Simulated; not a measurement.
Basis-set extrapolation for C2H11NSi3 (`C=C[Si](N)([SiH3])[SiH3]`) (PBE0-D4/def2-TZVP geometry, frozen core). Multiplicity 1, RHF reference.

```csv
,def2-TZVPP,def2-QZVPP
HF,-1003.477720,-1003.510775
MP2 correlation,-0.915956,-0.979755
CCSD(T) correlation,-1.038936,not run
```

Energies in hartree. Use E(X) = E(∞) + A·exp(−7.88·√X) for Hartree–Fock and E(X) = E(∞) + B·X^(−2.97) for correlation, with X = 3 and 4, and add CCSD(T) minus MP2 of the smaller set to the MP2 limit.

**Question.** What is the CCSD(T) energy at the basis-set limit?

**Answer.** HF limit: -1003.510775 + (-0.033055) × 0.13774 = -1003.51533. MP2 limit: -0.979755 + (-0.063799) × 0.74074 = -1.02701. Higher-order term: -1.038936 − (-0.915956) = -0.12298. Total: -1004.66532 hartree, 4.05 eV below CCSD(T)/def2-TZVPP.

Wall times of runs on this molecule (17 atoms): PBE0-D4/def2-TZVPP single point, 2.2 s; PBE0-D4/def2-TZVP relaxation, 44 s. They ran on one NVIDIA H100 GPU, with 3 threads (processor not recorded). Some GPUs were shared, and the program was a development build.
